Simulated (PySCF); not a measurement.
## Absolute configuration from chiroptical data

Computed, not measured: TDDFT B3LYP/def2-SVPD circular dichroism and optical rotation, one conformer, gas phase in PySCF 2.14.0. Geometry: GFN2-xTB.

States above about 6.1 eV lie in this functional's continuum (it starts at minus the energy of the highest occupied orbital, well below the true ionisation energy for most functionals) and depend on the basis.

Values for one enantiomer of C6H9NS, R in 10⁻⁴⁰ esu² cm² (velocity form):
```tsv
λ (nm)	f	R
271	0.002	+8.2
252	0.001	+1.2
238	0.0002	+2.9
225	0.013	-14.8
203	0.015	+6.4
201	0.003	+1.1
199	0.003	+4.2
193	0.014	+18.5
190	0.018	-18.6
185	0.011	-1.3
181	0.023	-18.6
181	0.016	-45.0
```

[α] at 589.3 nm: +130 deg dm⁻¹ (g/mL)⁻¹ (origin-invariant length gauge).

Task: Which structure gives these signs?
A. C1=NC[C@H]2C[C@@H]1CS2
B. C1=NC[C@@H]2C[C@H]1CS2

Result: B. Its CIP labels in SMILES order are S, R; the other enantiomer gives every sign reversed.

The signs above follow by mirror symmetry from the run on the other enantiomer. Geometry of C1=NC[C@H]2C[C@@H]1CS2 as run:
```xyz
17

C    -0.005    1.509   -0.423
N    -1.103    1.494    0.182
C    -1.651    0.263    0.674
C    -0.752   -0.963    0.480
C    -0.091   -0.897   -0.887
C     0.847    0.299   -0.735
C     1.732   -0.022    0.469
S     0.657   -0.917    1.655
H     0.364    2.475   -0.746
H    -1.864    0.413    1.737
H    -2.612    0.117    0.168
H    -1.303   -1.885    0.664
H     0.465   -1.810   -1.104
H    -0.829   -0.733   -1.675
H     1.457    0.478   -1.624
H     2.122    0.871    0.956
H     2.559   -0.679    0.199
```

The PySCF run behind this (17 atoms in its input) took 1.8 min of wall time on one thread of Arm Neoverse V2, with a peak memory of 1 GiB. The host was shared with other jobs.
